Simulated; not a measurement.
Reactions of dimethylcadmium (`[CH3][Cd][CH3]`).

Calculated with an electronic-structure code (gas phase, PBE0-D4/def2-TZVP geometries, no zero-point term in ΔE). CCSD(T)/CBS is the MP2 limit (def2-TZVPP, def2-QZVPP) plus CCSD(T) − MP2 in def2-TZVPP, frozen cores. DFT in def2-TZVPP. Elements past krypton have def2 core potentials. For Br, Cd, Ge, In, Sb, Sn, Te outer-core shells are correlated without core-valence functions, which leaves a few kJ/mol of doubt a bond. Scalar relativity is left out up to krypton. Each species was taken in one conformer, which may not be the lowest.

```csv
reaction,CCSD(T)/CBS(def2) (eV)
`[CH3][Cd][CH3]` + `[OH][SbH2]` → `[CH3][Cd][OH]` + `[CH3][SbH2]`,?
`[CH3][Cd][CH3]` + `CO[SiH](N)N` → `[CH3][Cd][NH2]` + `CO[SiH](C)N`,?
`[CH3][Cd][CH3]` + `[NH2][GeH]([OH])[F]` → `[CH3][Cd][F]` + `[CH3][GeH]([NH2])[OH]`,0.08
`[CH3][Cd][CH3]` + `[SiH3][Al]([Cl])[Cl]` → `[CH3][Cd][Cl]` + `[CH3][Al]([SiH3])[Cl]`,0.05
`[CH3][Cd][CH3]` + `[F][Sn]([F])([F])[Br]` → `[CH3][Cd][Br]` + `[CH3][Sn]([F])([F])[F]`,-1.12
`[CH3][Cd][CH3]` + `CC[SiH2]N` → `C[CH2][Cd][CH3]` + `C[SiH2]N`,0.09
`[CH3][Cd][CH3]` + `CC(C)[Te]B(O)O` → `[CH3][Cd][CH](C)C` + `C[Te]B(O)O`,?
`[CH3][Cd][CH3]` + `CC[SiH]1[AlH][SiH2]1` → `C[CH2][Cd][CH3]` + `C[SiH]1[AlH][SiH2]1`,0.11
`[CH3][Cd][CH3]` + `NB(S)O[SiH3]` → `[CH3][Cd][SH]` + `CB(N)O[SiH3]`,-0.72
`[CH3][Cd][CH3]` + `[Br][InH2]` → `[CH3][Cd][Br]` + `[CH3][InH2]`,-0.10
```

Q: Fill in the missing values. (Estimate.)

A: Computed: `[CH3][Cd][CH3]` + `[OH][SbH2]` → `[CH3][Cd][OH]` + `[CH3][SbH2]`: -0.24 eV; `[CH3][Cd][CH3]` + `CO[SiH](N)N` → `[CH3][Cd][NH2]` + `CO[SiH](C)N`: +0.54 eV; `[CH3][Cd][CH3]` + `CC(C)[Te]B(O)O` → `[CH3][Cd][CH](C)C` + `C[Te]B(O)O`: +0.35 eV.

Largest T1 diagnostic: 0.014, for `[CH3][Cd][F]`.

Wall times of runs on species here (4 to 16 atoms): PBE0-D4/def2-TZVPP single point (29 runs), 0.9 to 15 s each on 2 to 4 threads, plus one NVIDIA H100 GPU for 4 of the runs; PBE0-D4/def2-TZVP vibrational analysis (27 runs), 12 s to 6 min each on 2 to 4 threads, plus one NVIDIA H100 GPU for 3 of the runs. They ran on various AMD EPYC, Arm Neoverse and Intel Xeon processors (where recorded). Some hosts and some GPUs were shared with other jobs. The program was a development build.
